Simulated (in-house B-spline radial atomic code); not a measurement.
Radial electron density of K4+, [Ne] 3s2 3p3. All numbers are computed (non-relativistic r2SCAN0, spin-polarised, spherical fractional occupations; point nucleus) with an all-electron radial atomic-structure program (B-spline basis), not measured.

Columns: r (bohr), 4πr²n(r) (electrons per bohr), bar.

```
 0.00305   0.4736 #
 0.00364   0.6596 #
 0.00434   0.9131 ##
 0.00518     1.26 ##
 0.00618    1.727 ###
 0.00738    2.353 #####
 0.00881    3.176 ######
  0.0105    4.231 ########
  0.0126    5.626 ###########
   0.015    7.281 ##############
  0.0179    9.292 ##################
  0.0214    11.64 #######################
  0.0255    14.16 ############################
  0.0304    16.74 #################################
  0.0363    19.16 #####################################
  0.0434    21.05 #########################################
  0.0518    22.07 ###########################################
  0.0618    21.99 ###########################################
  0.0737    20.81 #########################################
   0.088    18.85 #####################################
   0.105    16.84 #################################
   0.125    15.66 ###############################
    0.15    16.01 ###############################
   0.179    17.94 ###################################
   0.213    20.57 ########################################
   0.255    22.52 ############################################
   0.304    22.23 ###########################################
   0.363     19.2 ######################################
   0.433    14.26 ############################
   0.517    9.197 ##################
   0.617    5.797 ###########
   0.737    4.653 #########
    0.88    4.952 ##########
    1.05    5.209 ##########
    1.25     4.55 #########
     1.5    3.057 ######
    1.79    1.569 ###
    2.13   0.6013 #
    2.54   0.1608 
    3.04  0.02766 
    3.63 0.003037 
    4.33 0.0001965
```

On this grid the curve has 3 maxima, near 0.0518, 0.255, 1.05 bohr.

The 3p up radial function P(r) = rR(r), positive near the nucleus:

```tsv
r (bohr)	P
0.00364	0.001009
0.00518	0.002013
0.00738	0.004001
0.0105	0.007864
0.015	0.01538
0.0214	0.02948
0.0304	0.05469
0.0434	0.09878
0.0618	0.169
0.088	0.2695
0.125	0.3883
0.179	0.4844
0.255	0.4675
0.363	0.2433
0.517	-0.2038
0.737	-0.7191
1.05	-0.9842
1.5	-0.7925
2.13	-0.3696
3.04	-0.08397
4.33	-0.007481
```

The calculation behind this took 0.16 s on one thread (processor not recorded).
